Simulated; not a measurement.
Harmonic frequencies (cm⁻¹) at PBE0-D4/def2-TZVP from the program: 70, 87, 122, 260, 306, 344, 348, 529, 561, 650, 709, 713, 718, 750, 866, 901, 956, 969, 1023, 1042, 1946, 1951, 2006, 2202, 2205, 2253, 2260.

Each molecule was computed in one conformer, which needn't be the lowest.

Problem. Which molecule is it?
A. `O[SiH]([SiH3])[GaH2]`
B. `[SiH3][NH][Al]1[O][CH]1Cl`
C. `[SiH3][O][GaH][SiH3]`
D. `[SiH3]O[SiH2][GaH2]`

Solution. D.

Wall times of runs on species here: PBE0-D4/def2-TZVP vibrational analysis (4 runs), 86 s to 2.5 min each. They ran on 4 threads of various Arm Neoverse and Intel Xeon processors. Shared hosts; development build.
